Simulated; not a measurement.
The numbers below are computed, except where a source is named.
Species: Np+. Configuration: [Rn] 5f4 6d1 7s1.

Code: a radial shooting solver on a logarithmic mesh with Libxc functionals. Model: scalar-relativistic Kohn-Sham, LDA (Slater exchange, Perdew-Zunger correlation), spin-unpolarised, spherical densities, point nucleus.

Energy parts (hartree):
| part | energy |
|---|---|
| total | -28752.8053 |
| kinetic | 34012.7726 |
| electron-nucleus | -72959.6154 |
| Hartree | 10660.9132 |
| exchange-correlation | -466.8757 |

Orbitals (lengths in bohr, moments of r in powers of bohr):
| orbital | occ. | eigenvalue (hartree) | <r^2> |
|---|---|---|---|
| 1s | 2 | -4378.620 | 0.0002535 |
| 2s | 2 | -822.3452 | 0.003784 |
| 2p | 6 | -680.3742 | 0.003407 |
| 3s | 2 | -208.5610 | 0.02425 |
| 3p | 6 | -169.2869 | 0.02613 |
| 3d | 10 | -135.8705 | 0.02177 |
| 4s | 2 | -53.66793 | 0.1117 |
| 4p | 6 | -40.85059 | 0.1310 |
| 4d | 10 | -28.18597 | 0.1427 |
| 4f | 14 | -14.82346 | 0.1411 |
| 5s | 2 | -12.21320 | 0.4753 |
| 5p | 6 | -8.21501 | 0.6067 |
| 5d | 10 | -4.07572 | 0.8431 |
| 6s | 2 | -2.07387 | 2.297 |
| 6p | 6 | -1.11570 | 3.555 |
| 5f | 4 | -0.39056 | 2.428 |
| 7s | 1 | -0.35766 | 15.03 |
| 6d | 1 | -0.29882 | 9.852 |

The highest occupied level is 6d at -8.131 eV. Summed over all electrons, <r^2> = 78.41 bohr^2, which gives a Langevin (diamagnetic) susceptibility term of -62.1 x 10^-6 cm^3/mol.

Cost: the calculation behind this needed 0.26 s of wall time on one thread (processor not recorded).
